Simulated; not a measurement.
Results of a calculation; reference values are marked as such.
Md64+, 37 electrons, occupied as [Kr] 4d1.

Code: a radial shooting solver on a logarithmic mesh with Libxc functionals. Model: scalar-relativistic Kohn-Sham, PBEsol, spin-polarised, spherical densities, finite nucleus; open shells are filled with parallel spins first (spin-orbit coupling, left out, can overturn this in heavy ions); Fermi nuclear charge, rms radius 5.89 fm (estimated from 0.836 A^(1/3) + 0.57 fm).

Energy parts (Ry):
| part | energy |
|---|---|
| total | -64239.3845 |
| kinetic | 80433.2572 |
| electron-nucleus | -154585.1272 |
| Hartree | 10694.3409 |
| exchange-correlation | -781.8554 |

Orbitals (lengths in bohr, moments of r in powers of bohr; <r^-3> diverges for s and p1/2):
orbital,occ.,eigenvalue (Ry),<1/r>,<r>,<r^-3>
1s up,1,-11031.63,146.7,0.01181,-
1s down,1,-11031.63,146.7,0.01181,-
2s up,1,-2372.236,34.68,0.04947,-
2s down,1,-2372.104,34.68,0.04947,-
2p up,3,-1955.799,27.29,0.04745,71570
2p down,3,-1955.681,27.29,0.04745,71570
3s up,1,-818.1188,12.83,0.1266,-
3s down,1,-818.0398,12.83,0.1265,-
3p up,3,-703.5861,10.80,0.1322,18680
3p down,3,-703.4976,10.80,0.1322,18690
3d up,5,-621.3737,9.891,0.1204,1897
3d down,5,-621.2514,9.891,0.1203,1897
4s up,1,-389.6587,6.167,0.2529,-
4s down,1,-389.2912,6.167,0.2529,-
4p up,3,-347.5351,5.412,0.2682,6562
4p down,3,-347.1719,5.411,0.2683,6560
4d up,1,-314.7979,5.011,0.2657,664.1
4d down,0,-314.4340,5.010,0.2657,664.1

The highest occupied level is 4d up at -4283.0 eV. For comparison, the ionisation energy in NIST's Atomic Spectra Database is 4371 eV (theoretical). In exact Kohn-Sham theory the highest level is minus the ionisation energy, but local and semilocal functionals leave it too shallow, through self-interaction and a potential that decays too fast; potentials with the right tail come closer. The electron density at the nucleus is 1.494e+07 e/bohr^3 (large components only).

The run behind this took 0.19 s on one thread (processor not recorded).
